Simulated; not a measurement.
The gradient vanishes at this geometry of O2Zr (point group C∞v).

```xyz
3

O      0.0000     0.0000    -1.4629
O      0.0000     0.0000    -0.1714
Zr     0.0000     0.0000     1.6343
```
Charge 0, spin multiplicity 1.

Question: Is this stationary point a minimum or a saddle point for PBE-D3(BJ)/def2-TZVP with def2 ECPs, restricted as run? Give the evidence from the Hessian.

Answer: Minimum. Harmonic wavenumbers (cm⁻¹): 289, 289, 582, 1260. The finite-difference Hessian keeps the D3 coordination weights fixed. Another start of this set ends 138.3 kcal/mol lower at this level (a bent chain O–Zr–O; C2v). Spin–orbit coupling is left out, which matters for heavy atoms. The multiplicity was held at 1; other spin states were not compared, and one may lie lower.
